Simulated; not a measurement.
Reaction (ligand exchange at a B–N bond): `FB(F)N([SiH3])[SiH3]` + `C=N` → `C=NB(F)F` + `[SiH3]N[SiH3]`

Calculated with an electronic-structure code (gas phase, PBE0-D4/def2-TZVP geometries, no zero-point term in ΔE). CCSD(T)/CBS is the MP2 limit (def2-TZVPP, def2-QZVPP) plus CCSD(T) − MP2 in def2-TZVPP, frozen cores. This one scheme is used for every species. Functionals use def2-TZVPP. One conformer a species, not always the lowest.

```
       level  ΔE (kJ/mol)
    PBE-QIDH         38.2
         PBE         27.6
   CAM-B3LYP         29.4
HF/CBS(def2)         32.7
```

What does CCSD(T)/CBS give? (An estimate is asked.)

The program gave: +42.3 kJ/mol. The listed levels differ from it by -4.1, -14.7, -12.9, -9.6 kJ/mol.

Largest T1 diagnostic among the species: 0.013.

From PBE to PBE0 (25 % exact exchange), in def2-TZVPP and without D4, ΔE moves by +3.6 kJ/mol. At CCSD(T), def2-SVP lies +3.4 kJ/mol from the extrapolated value and def2-TZVPP +1.7 kJ/mol.

CCSD(T)/CBS has its own doubt, a few kJ/mol and more with outer-core shells, so smaller differences from it don't rank the levels.

Wall-clock times of runs on species here (5 to 12 atoms): PBE0-D4/def2-TZVPP single point (4 runs), 0.8 to 4.3 s each; PBE0-D4/def2-TZVP vibrational analysis (4 runs), 11 s to 3.5 min each. They ran on 2 to 4 threads of Arm Neoverse V2 (where recorded). Some hosts were shared with other jobs. The program was a development build.
